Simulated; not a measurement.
Exchange energies: the exact (Fock) value of the Kohn-Sham orbitals and density-functional approximations, as 100 (|E| - |E exact|)/|E exact|, negative where the magnitude is too small. Species: Ag [Kr] 4d10 5s1; Ge4+ [Ar] 3d10; Ar [Ar]; Eu [Xe] 4f7 6s2; Th4+ [Rn]. Method: non-relativistic Kohn-Sham, PBE, spin-polarised, spherical densities, point nucleus; computed with a radial shooting solver on a logarithmic mesh with Libxc functionals. Every spin shell is full or empty, so the densities are truly spherical. Functionals are evaluated on that one density, not self-consistently.

| functional | Ag | Ge4+ | Ar | Eu | Th4+ |
|---|---|---|---|---|---|
| exact (hartree) | -143.872 | -76.3357 | -30.1460 | -230.294 | -414.734 |
| LDA | -4.93 | -5.80 | -7.61 | -4.20 | -3.66 |
| revPBE | -0.24 | -0.13 | -0.18 | -0.13 | -0.30 |
| RPBE | -0.18 | -0.05 | -0.04 | -0.08 | -0.27 |
| PW91 | +0.04 | +0.07 | -0.12 | +0.17 | 0.00 |
| OPTX | +1.21 | +0.89 | +0.08 | +1.68 | +1.97 |
| B86b | +0.05 | +0.13 | +0.06 | +0.15 | -0.05 |
| revTPSS | -0.86 | -0.69 | -0.52 | -0.79 | -0.94 |
| TASK | -2.26 | -2.42 | -2.93 | -1.99 | -1.77 |
| MVS | +0.10 | +0.08 | -0.16 | +0.15 | +0.02 |

Timing: 5 timed runs behind this took 0.12 to 0.28 s of wall time each (median 0.21 s), on one thread (processor not recorded).
